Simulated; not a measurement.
Gas-phase electronic energies from the program, PBE0-D4/def2-TZVP geometries. CCSD(T)/CBS is the MP2 limit (def2-TZVPP, def2-QZVPP) plus CCSD(T) − MP2 in def2-TZVPP, frozen cores. DFT in def2-TZVPP. Each species was taken in one conformer, which may not be the lowest.

`F[SiH2][AlH2]` + `FBOC[SiH3]` → `F[SiH](F)[AlH2]` + `BOC[SiH3]`  (redistribution)

`F[SiH2][AlH2]`:

Cartesian coordinates in Å:
```
F 1.472 -1.353 0.941
Si 0.015 -0.679 0.786
Al -0.042 0.938 -1.078
H -0.962 -1.792 0.599
H -0.312 -0.043 2.096
H 1.236 1.234 -1.970
H -1.408 1.693 -1.375
```

`FBOC[SiH3]`:

Cartesian coordinates in Å:
```
F -1.158 -1.991 -0.926
B -1.380 -0.743 -1.339
O -1.023 0.307 -0.586
C -0.382 0.163 0.683
Si 1.449 0.624 0.550
H -1.906 -0.557 -2.393
H -0.889 0.834 1.381
H -0.491 -0.856 1.068
H 2.114 -0.282 -0.421
H 1.588 2.029 0.092
H 2.076 0.471 1.890
```

`F[SiH](F)[AlH2]`:

Z-matrix (Å, degrees):
```
Si
F 1 1.601
Al 1 2.481 2 109.3
F 1 1.601 2 106.6 3 118.0
H 1 1.487 2 105.9 3 -129.4
H 3 1.587 1 119.9 2 -122.3
H 3 1.585 1 119.5 2 57.7
```

`BOC[SiH3]`:

Z-matrix (Å, degrees):
```
C
O 1 1.424
Si 1 1.893 2 110.3
H 1 1.094 2 107.9 3 120.2
H 1 1.097 2 110.5 3 -122.4
B 2 1.340 1 122.3 3 113.9
H 3 1.484 1 110.2 2 58.9
H 3 1.486 1 109.3 2 -61.6
H 3 1.488 1 108.5 2 178.9
H 6 1.196 2 116.8 1 -179.0
H 6 1.203 2 120.2 1 1.1
```

(1) Is it downhill or uphill in electronic energy at CCSD(T)/CBS, and by how much? (Estimate.)

(2) What do these levels give: r2SCAN-D4, ωB97M-V, HF/def2-TZVPP, SCS-MP2/def2-TZVPP, HF/def2-QZVPP, SCS-MP2/def2-QZVPP? (Best estimate.)

Largest T1 diagnostic among the species: 0.014.

Answers

(1) The calculation gave: Nearly level: ΔE = +0.03 eV.

(2) The calculation gave: r2SCAN-D4 0.11, ωB97M-V 0.06, HF/def2-TZVPP 0.07, SCS-MP2/def2-TZVPP 0.02, HF/def2-QZVPP 0.05, SCS-MP2/def2-QZVPP -0.01 eV.

Wall-clock times of runs on species here (7 to 11 atoms): PBE0-D4/def2-TZVPP single point (4 runs), 1.9 to 7.5 s each on 2 to 4 threads; B97M-V/def2-TZVPP single point (3 runs), 6.5 to 15 s each on 2 threads; PBE0-D4/def2-TZVP relaxation (4 runs), 14 s to 4.6 min each on 2 to 4 threads; PBE0-D4/def2-TZVP vibrational analysis (3 runs), 54 s to 3.3 min each on 2 threads. They ran on Arm Neoverse V1 or Intel Xeon at 2.5 GHz. The hosts were shared with other jobs. The program was a development build.
